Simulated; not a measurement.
`OC[NH][GeH3]` → `NC[O][GeH3]`  (isomerisation)

Program: an electronic-structure code. Geometries: PBE0-D4/def2-TZVP. ΔE: electronic, gas phase. CBS: MP2 limit from def2 TZ/QZ plus the TZ coupled-cluster correction, frozen cores. For Ge outer-core shells are correlated without core-valence functions, which leaves a few kJ/mol of doubt a bond. Scalar relativity is left out up to krypton. Each species was taken in one conformer, which may not be the lowest.

```json
{"level": "MP2/def2-QZVPP", "ΔE (kcal/mol)": "-6.0"}
{"level": "MP2/CBS(def2)", "ΔE (kcal/mol)": "-5.8"}
```

(1) What does CCSD(T)/CBS give? (Estimate.)

Largest T1 diagnostic among the species: 0.012.

Results:

(1) The program gave: -5.9 kcal/mol. The listed levels differ from it by -0.1, 0.1 kcal/mol.

In def2-TZVPP, CCSD(T) changes the Hartree–Fock value by +1.7 kcal/mol (the triples alone add +0.0 kcal/mol) and MP2 changes it by +1.8 kcal/mol.

CCSD(T)/CBS has its own doubt, a few kJ/mol and more with outer-core shells, so smaller differences from it don't rank the levels.

Wall times of runs on species here (11 atoms): PBE0-D4/def2-TZVPP single point (2 runs), 2.3 to 3 s each; CCSD(T)/def2-TZVPP single point (2 runs), 2.2 to 3.1 min each. They ran on 4 threads of Arm Neoverse V1 or Arm Neoverse V2. The hosts were shared with other jobs. The program was a development build.
